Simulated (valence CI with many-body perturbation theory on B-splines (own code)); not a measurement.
**Ladder of approximations for Mt³⁸⁺**

Calculated by valence CI with perturbative core correlation (CI+MBPT): three valence electrons over a frozen Dirac-Fock core [Xe] 4f14, a basis of 9 s, 9 p, 10 d, 8 f, 5 g, 3 h, 1 i functions for each j, with the one-electron correlation potential Σ1 (screened to all orders), the two-electron term Σ2, the three-electron term Σ3, Breit, model QED; selected single and double excitations, second order for the rest (own B-spline code, finite nucleus).

No measured spectrum was set against this ion. As an estimate, large intervals hold to a few tenths of a per cent, small ones and those within an open d or f shell to about a per cent. Only levels of the ground parity were solved; by the run's estimate the other parity begins above the list, which can be wrong where configurations are misplaced.

Each rung adds one term. CI alone is the Dirac-Coulomb CI over the frozen core; QED comes last and gives the full result, which names the levels. Energies are above (5d3/2^3) J=3/2 on the same rung, in cm⁻¹.

Levels are named by their leading jj configuration (3d3/2^4 stands for four electrons in 3d with j = 3/2), which in mixed levels can hold well under half, so a name can repeat and another be missing. Letters in brackets count levels of one name in rising energy.

| Level | CI alone | + Σ1 | + Σ2 | + Σ3 | + Breit | Full |
| --- | --- | --- | --- | --- | --- | --- |
| (5d3/2^2 5d5/2) J=5/2 [a] | 254843 | 256878 | 257575 | 257639 | 253851 | 254449 |
| (5d3/2^2 5d5/2) J=3/2 | 268002 | 270026 | 270289 | 270524 | 266847 | 267442 |
| (5d3/2^2 5d5/2) J=9/2 | 284169 | 286225 | 284812 | 284850 | 280641 | 281238 |
| (5d3/2^2 5d5/2) J=1/2 | 282216 | 284247 | 284302 | 284500 | 280761 | 281358 |
| (5d3/2^2 5d5/2) J=7/2 | 283883 | 285948 | 285201 | 285083 | 281000 | 281602 |
| (5d3/2^2 5d5/2) J=5/2 [b] | 342556 | 344630 | 343289 | 342966 | 339201 | 339808 |
| (5d3/2 5d5/2^2) J=7/2 [a] | 531911 | 535969 | 537393 | 537441 | 529846 | 531041 |
| (5d3/2 5d5/2^2) J=9/2 | 546855 | 550941 | 551323 | 551407 | 543535 | 544734 |
| (5d3/2 5d5/2^2) J=3/2 [a] | 554291 | 558350 | 560286 | 560207 | 552827 | 554024 |
| (5d3/2 5d5/2^2) J=1/2 | 561905 | 565973 | 567596 | 567688 | 560242 | 561441 |
| (5d3/2 5d5/2^2) J=5/2 [a] | 564597 | 568643 | 568903 | 568627 | 561197 | 562388 |
| (5d3/2 5d5/2^2) J=11/2 | 572528 | 576630 | 575268 | 575239 | 567134 | 568332 |
| (5d3/2 5d5/2^2) J=7/2 [b] | 591245 | 595325 | 594494 | 594218 | 586502 | 587697 |
| (5d3/2 5d5/2^2) J=5/2 [b] | 590470 | 594569 | 594491 | 594133 | 586532 | 587735 |
| (5d3/2 5d5/2^2) J=3/2 [b] | 638723 | 642815 | 644124 | 643548 | 636204 | 637408 |
| (5d5/2^3) J=9/2 | 822644 | 828745 | 830869 | 830801 | 819327 | 821125 |
| (5d5/2^3) J=3/2 | 852526 | 858615 | 861133 | 860841 | 849713 | 851510 |
| (5d5/2^3) J=5/2 | 876998 | 883070 | 886581 | 885995 | 874932 | 876725 |

How does the ionisation energy move along the ladder, and which term matters most?

CI alone 1351.1, + Σ1 1353.8, + Σ2 1355.1, + Σ3 1355.1, + Breit 1353.9, + QED 1354.0 eV. The largest step is Σ1, 2.7 eV. NIST lists 1352 ± 4 eV (theoretical).

Time and hardware: the calculation behind this needed 80 s of wall time on one thread of Intel Xeon Platinum 8488C (Sapphire Rapids). The host was shared with other jobs.
